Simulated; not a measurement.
All-electron atom: Se3+ in [Ar] 3d10 4s2 4p1. Method: Dirac Kohn-Sham, PBE, spin-unpolarised, spherical densities, point nucleus; open shells fill j = l - 1/2 first; computed with a radial shooting solver on a logarithmic mesh with Libxc functionals.

Normalised radial functions P(r) = r R(r) (large component), r in bohr:

r          3d5/2
0.005521  0.0001
0.00719   0.0002
0.009437  0.0005
0.01229   0.0010
0.016     0.0021
0.02083   0.0044
0.02713   0.0090
0.03533   0.0182
0.046     0.0358
0.0599    0.0685
0.07799   0.1261
0.1016    0.2215
0.1322    0.3676
0.1722    0.5690
0.226     0.8186
0.2943    1.0560
0.3832    1.2195
0.499     1.2417
0.6498    1.1026
0.8461    0.8453
1.102     0.5498
1.435     0.2945
1.868     0.1234
2.432     0.0373
3.167     0.0074
4.124     0.0008
5.37      0.0000

3d5/2: eigenvalue -88.955 eV, 0 radial nodes, <r> = 0.628 bohr, 90 % of the charge inside 1.04 bohr.

Timing: the calculation behind this took 0.14 s of wall time on one thread (processor not recorded).
